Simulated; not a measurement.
Consider the formal exchange of groups at the Al–Si bond: `[CH3][Al]([SiH3])[O][SiH3]` + `OC(Cl)Br` → `[CH3][Al]([Cl])[O][SiH3]` + `OC([SiH3])Br`.

Isolated molecules relaxed with PBE0-D4/def2-TZVP; ΔE leaves out vibrations. CCSD(T)/CBS adds triple-zeta CCSD(T) − MP2 to the extrapolated MP2 energy (def2 sets, frozen cores). Functionals use def2-TZVPP. B3LYP here is the variant with VWN-RPA as its local correlation; programs differ in this. HSE06 is defined as in plane-wave codes. For Br outer-core shells are correlated without core-valence functions, which leaves a few kJ/mol of doubt a bond. Scalar relativity is left out up to krypton. Each species was taken in one conformer, which may not be the lowest.

`[CH3][Al]([SiH3])[O][SiH3]`:

```xyz
14

C     1.041    0.200   -2.280
Al    0.068    0.038   -0.605
Si   -2.371   -0.120   -0.377
O     0.942    0.001    0.844
Si    1.266   -0.071    2.433
H     2.107    0.379   -2.122
H     0.641    1.014   -2.893
H     0.938   -0.714   -2.875
H    -2.763   -1.267    0.492
H    -2.926    1.113    0.255
H    -3.063   -0.292   -1.686
H     0.010   -0.109    3.232
H     2.053    1.122    2.845
H     2.056   -1.294    2.736
```

`OC(Cl)Br`:

Z-matrix (Å, degrees):
```
C
Cl 1 1.781
Br 1 1.968 2 108.8
O 1 1.348 2 112.9 3 -125.4
H 1 1.085 2 107.7 3 114.2
H 4 0.965 1 109.7 2 60.3
```

`[CH3][Al]([Cl])[O][SiH3]`:

```xyz
11

C     0.111    2.087   -1.163
Al    0.167    0.172   -0.932
Cl    0.553   -1.094   -2.560
O    -0.085   -0.561    0.557
Si   -0.229   -1.735    1.675
H    -0.117    2.601   -0.228
H     1.070    2.457   -1.535
H    -0.643    2.365   -1.904
H     0.326   -1.256    2.968
H     0.509   -2.957    1.259
H    -1.663   -2.079    1.863
```

`OC([SiH3])Br`:

```xyz
9

O    -0.080    0.647    1.525
C    -0.001    0.673    0.154
Si   -0.200   -1.075   -0.558
Br    1.787    1.322   -0.478
H    -0.055    1.546    1.872
H    -0.674    1.402   -0.303
H     0.885   -1.932   -0.028
H    -0.134   -0.976   -2.036
H    -1.527   -1.607   -0.148
```

Task: Is it downhill or uphill in electronic energy at CCSD(T)/CBS, and by how much? (Best estimate.)

Result: The calculation gave: Downhill: ΔE = -2.21 eV.

Task: What do these levels give: revPBE-D4, BLYP-D4, B97M-V, HSE06-D4, BLYP, B3LYP, r2SCANh, CAM-B3LYP, CCSD/def2-SVP, CCSD(T)/def2-SVP, CCSD/def2-TZVPP, CCSD/CBS(def2)? (Best estimate.)

Result: Computed: revPBE-D4 -1.90, BLYP-D4 -2.05, B97M-V -2.11, HSE06-D4 -2.02, BLYP -2.03, B3LYP -2.13, r2SCANh -2.15, CAM-B3LYP -2.19, CCSD/def2-SVP -2.21, CCSD(T)/def2-SVP -2.17, CCSD/def2-TZVPP -2.22, CCSD/CBS(def2) -2.26 eV.

Largest T1 diagnostic among the species: 0.012.

At CCSD(T), def2-SVP lies +0.04 eV from the extrapolated value and def2-TZVPP +0.04 eV. From PBE to PBE0 (25 % exact exchange), in def2-TZVPP and without D4, ΔE moves by −0.13 eV. In def2-TZVPP, CCSD(T) changes the Hartree–Fock value by +0.24 eV (the triples alone add +0.04 eV) and MP2 changes it by +0.14 eV.

Wall times of runs on species here (6 to 14 atoms): revPBE-D4/def2-TZVPP single point (4 runs), 1.6 to 2.7 s each on 2 to 4 threads; PBE-D4/def2-TZVPP single point (4 runs), 2.4 to 3.8 s each on 2 to 4 threads; CCSD(T)/def2-SVP single point (4 runs), 3.3 to 4.9 s each on 2 to 4 threads; HSE06-D4/def2-TZVPP single point, 4.8 s on 4 threads; PBE0-D4/def2-TZVP relaxation (4 runs), 28 s to 3.7 min each on 2 to 4 threads; PBE0-D4/def2-TZVP vibrational analysis (4 runs), 1.7 to 3.7 min each on 2 to 4 threads. They ran on various Arm Neoverse and Intel Xeon processors (where recorded). Some hosts were shared with other jobs. The program was a development build.
